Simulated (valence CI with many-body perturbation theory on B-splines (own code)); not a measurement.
Results of a calculation; reference values are marked as such.
## Level structure of Ac7+

Level of theory: relativistic CI+MBPT: four valence electrons over a frozen Dirac-Fock core [Xe] 4f14 5d10, a basis of 11 s, 11 p, 10 d, 8 f, 5 g, 2 h functions for each j, with the one-electron correlation potential Σ1 (screened to all orders), the two-electron term Σ2, the three-electron term Σ3, Breit, model QED; selected single and double excitations, second order for the rest, scaled by the run's own slope (own B-spline code, finite nucleus).

No measured levels were compared; by estimate levels hold to about 250 cm⁻¹ or 0.2 % of their energy and the worst to 1 %, as in measured heavy ions of charge 2 to 7; those with d or f electrons hold less well. Among the levels kept, up to 270 cm⁻¹ of a level comes from second order outside the variational space, and about a tenth of that is noise between levels of different J, which matters for small intervals. The list stops below the first excitations out of the core.

Levels 46 to 90 of 95, with energies above the lowest level, (6s^2 6p1/2^2) J=0. "Leading %" is the weight of the configuration and term that name the level; weights of strongly mixed levels are sums over their largest components and can fall short. In the jj column 3d3/2^4 stands for four electrons in 3d with j = 3/2.

```tsv
No.	Configuration	Term	J	E (eV)	Leading %	Second component	g	Leading jj
46	5f6s6p²	⁵G°	4	46.300	62	22 % 5f6s6p² ⁵D°	1.210	5f5/2 6s 6p1/2 6p3/2 (58 %)
47	5f6s6p²	⁵F°	2	46.489	41	21 % 5f6s6p² ⁵G°	0.958	5f5/2 6s 6p1/2 6p3/2 (89 %)
48	5f6s6p²	⁵F°	1	46.681	71	10 % 5f6s6p² ⁵D°	0.283	5f5/2 6s 6p1/2 6p3/2 (92 %)
49	5f6s6p²	⁵G°	5	46.773	62	28 % 5f6s6p² ⁵F°	1.286	5f7/2 6s 6p1/2 6p3/2 (89 %)
50	6s6p³	¹P°	1	47.096	33	16 % 6s6p³ ³S°	1.030	6s 6p3/2^3 (58 %)
51	6s²6p7p	³D	1	47.260	69	23 % 6s²6p7p ¹P	0.665	6s^2 6p1/2 7p1/2 (95 %)
52	5f6s6p²	⁵D°	3	47.412	33	21 % 5f6s6p² ³G°	1.195	5f7/2 6s 6p1/2 6p3/2 (86 %)
53	5f6s6p²	³G°	4	47.511	47	25 % 5f6s6p² ⁵D°	1.194	5f5/2 6s 6p1/2 6p3/2 (52 %)
54	5f6s6p²	³G°	5	47.802	44	30 % 5f6s6p² ⁵F°	1.244	5f5/2 6s 6p1/2 6p3/2 (47 %)
55	5f²6s²	³H	4	47.877	93	5 % 5f²6s² ¹G	0.810	5f5/2^2 6s^2 (89 %)
56	6s²6p7p	³P	0	48.159	68	26 % 6s²6p7p ¹S		6s^2 6p1/2 7p1/2 (93 %)
57	5f²6s²	³H	5	48.276	98		1.033	5f5/2 5f7/2 6s^2 (98 %)
58	5f6s6p²	⁵G°	6	48.333	57	40 % 5f6s6p² ³H°	1.262	5f7/2 6s 6p1/2 6p3/2 (90 %)
59	5f6s6p²	³F°	3	48.416	38	31 % 5f6s6p² ⁵F°	1.205	5f5/2 6s 6p1/2 6p3/2 (72 %)
60	5f6s6p²	⁵D°	2	48.442	37	33 % 5f6s6p² ³D°	1.250	5f7/2 6s 6p1/2 6p3/2 (65 %)
61	5f²6s²	³F	2	48.454	92	5 % 5f²6s² ¹D	0.684	5f5/2^2 6s^2 (74 %)
62	5f²6s²	³H	6	48.669	97		1.165	5f7/2^2 6s^2 (76 %)
63	5f6s6p²	³G°	4	48.738	32	31 % 5f6s6p² ⁵F°	1.193	5f7/2 6s 6p1/2 6p3/2 (69 %)
64	5f²6s²	³F	3	48.739	98		1.083	5f5/2 5f7/2 6s^2 (98 %)
65	5f²6s²	³F	4	48.793	55	39 % 5f²6s² ¹G	1.135	5f5/2 5f7/2 6s^2 (88 %)
66	5f6s6p²	³D°	2	48.812	28	22 % 5f6s6p² ³F°	1.002	5f5/2 6s 6p1/2 6p3/2 (65 %)
67	6s6p²6d	⁵F	1	48.889	55	24 % 6s6p²6d ³D	0.357	6s 6p1/2^2 6d3/2 (86 %)
68	5f6s6p²	⁵D°	1	48.891	55	20 % 5f6s6p² ³P°	1.306	5f5/2 6s 6p1/2 6p3/2 (72 %)
69	5f6s6p²	⁵D°	0	48.919	64	30 % 5f6s6p² ³P°		5f5/2 6s 6p1/2 6p3/2 (83 %)
70	6s6p²6d	⁵F	2	49.133	29	16 % 6s6p²6d ³D	1.201	6s 6p1/2^2 6d3/2 (80 %)
71	5f6s6p²	³G°	3	49.150	50	27 % 5f6s6p² ³D°	0.992	5f5/2 6s 6p1/2 6p3/2 (47 %)
72	5f²6s²	¹G	4	49.314	53	42 % 5f²6s² ³F	1.104	5f7/2^2 6s^2 (94 %)
73	5f6s6p²	³F°	4	49.458	41	18 % 5f6s6p² ¹G°	1.097	5f5/2 6s 6p1/2 6p3/2 (53 %)
74	6s²6p7s	³P°	2	49.755	96		1.497	6s^2 6p3/2 7s (96 %)
75	5f²6s²	¹D	2	49.797	63	19 % 5f²6s² ³P	1.098	5f5/2 5f7/2 6s^2 (52 %)
76	5f6s6p²	³G°	5	49.884	55	20 % 5f6s6p² ³H°	1.140	5f7/2 6s 6p1/2 6p3/2 (57 %)
77	5f6s6p²	³H°	4	50.119	33	11 % 5f6s6p² ³F°	1.000	5f5/2 6s 6p1/2 6p3/2 (74 %)
78	5f6s6p²	³F°	2	50.143	70	14 % 5f6s6p² ³D°	0.776	5f7/2 6s 6p1/2 6p3/2 (68 %)
79	5f²6s²	³P	1	50.189	81	9 % 6s²6p7p ³P	1.496	5f5/2 5f7/2 6s^2 (81 %)
80	5f²6s²	³P	0	50.194	93			5f5/2^2 6s^2 (66 %)
81	5f²6s²	¹I	6	50.252	96		1.001	5f5/2 5f7/2 6s^2 (76 %)
82	6s²6p7s	¹P°	1	50.348	64	27 % 6s²6p7s ³P°	1.137	6s^2 6p3/2 7s (91 %)
83	5f6s6p²	³D°	1	50.537	65	15 % 5f6s6p² ¹P°	0.650	5f7/2 6s 6p1/2 6p3/2 (75 %)
84	5f²6s²	³P	2	50.578	78	17 % 5f²6s² ¹D	1.402	5f7/2^2 6s^2 (72 %)
85	5f6s6p²	¹F°	3	50.650	49	23 % 5f6s6p² ³F°	0.983	5f5/2 6s 6p1/2 6p3/2 (50 %)
86	6s²6p7p	³P	1	50.807	40	22 % 6s²6p7p ³S	1.473	6s^2 6p1/2 7p3/2 (80 %)
87	6s²6p7p	³D	2	50.866	37	17 % 6s²6p7p ¹D	1.147	6s^2 6p1/2 7p3/2 (64 %)
88	6s6p²6d	⁵D	3	50.891	28	23 % 6s6p²6d ⁵F	1.386	6s 6p1/2^2 6d5/2 (85 %)
89	5f6s6p²	¹G°	4	50.937	32	22 % 5f6s6p² ³F°	1.041	5f7/2 6s 6p1/2 6p3/2 (71 %)
90	5f6s6p²	³D°	3	51.119	48	16 % 5f6s6p² ³F°	1.151	5f7/2 6s 6p1/2 6p3/2 (82 %)
```

Where two levels of one J and parity lie close, their mixing, g and order are uncertain.

Time and hardware: the calculation behind this needed 5.6 min of wall time on one thread of Intel Xeon at 2.3 GHz. The host was shared, so the time is rough.
